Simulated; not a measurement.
`OB[SiH2][ZnH]` + H₂ → `OB[SiH3]` + `[ZnH2]` at 600 K and 1 bar (hydrogenolysis of the Si–Zn bond).

Calculated with an electronic-structure code (gas phase, PBE0-D4/def2-TZVP geometries, no zero-point term in ΔE). CCSD(T)/CBS adds triple-zeta CCSD(T) − MP2 to the extrapolated MP2 energy (def2 sets, frozen cores). This one scheme is used for every species. Scalar relativity is left out up to krypton. Each species was taken in one conformer, which may not be the lowest.

```csv
species,CCSD(T)/CBS energy (Eh),H − E (kJ/mol),S (J/(mol·K))
`OB[SiH2][ZnH]`,-2170.45106,193.2,442.2
H₂,-1.17544,43.9,150.8
`OB[SiH3]`,-392.07510,182.6,365.1
`[ZnH2]`,-1779.54550,52.6,230.0
```

H − E and S are ideal-gas, rigid-rotor, harmonic terms from PBE0-D4/def2-TZVP, for one conformer and one mirror image of each species. For small species the MP2-based limit differs from directly extrapolated CCSD(T) by up to some mEh (0.8 for H₂); such offsets cancel only in part. 1 Eh = 2625.50 kJ/mol, R = 8.31446 J/(mol·K).

Task: By hand: ΔE, ΔH, ΔS and ΔG.

Result: ΔE = (-392.07510) + (-1779.54550) − (-2170.45106) − (-1.17544) = 0.00590 Eh = 15.5 kJ/mol. Δ(H − E) = 182.6 + 52.6 − 193.2 − 43.9 = -1.9, so ΔH = 13.6 kJ/mol. ΔS = 365.1 + 230.0 − 442.2 − 150.8 = 2.1 J/(mol·K). ΔG = 13.6 − 600 × (2.1)/1000 = 12.3 kJ/mol.

Task: By hand: the equilibrium constant, and the temperature at which ΔG would vanish if ΔH and ΔS stayed fixed.

Result: log₁₀ K = −ΔG/(RT ln 10) = -1.1. ΔG = 0 at ΔH/ΔS = 6476 K, far beyond where these terms or the molecules hold.

The number of gas molecules stays the same, so ΔS is small and ΔH decides. A doubt of 5 kJ/mol in ΔE shifts log₁₀ K by 0.4 here. Other conformers and mirror images would add mixing entropy, several J/(mol·K) or more a flexible species. Modes under 60 cm⁻¹, often nearly free rotors, make the harmonic entropy too high. These are equilibria of isolated gas molecules and say nothing of rates. Largest T1 diagnostic: 0.016 (customary marks: 0.02 for closed shells, 0.045 for open ones).

Wall times of runs on species here (2 to 9 atoms): PBE0-D4/def2-TZVP relaxation (4 runs), 0.15 to 25 s each; PBE0-D4/def2-TZVP vibrational analysis (4 runs), 0.15 s to 1.8 min each. They ran on 2 to 4 threads of Arm Neoverse V1 (where recorded). Some hosts were shared, and the program was a development build.
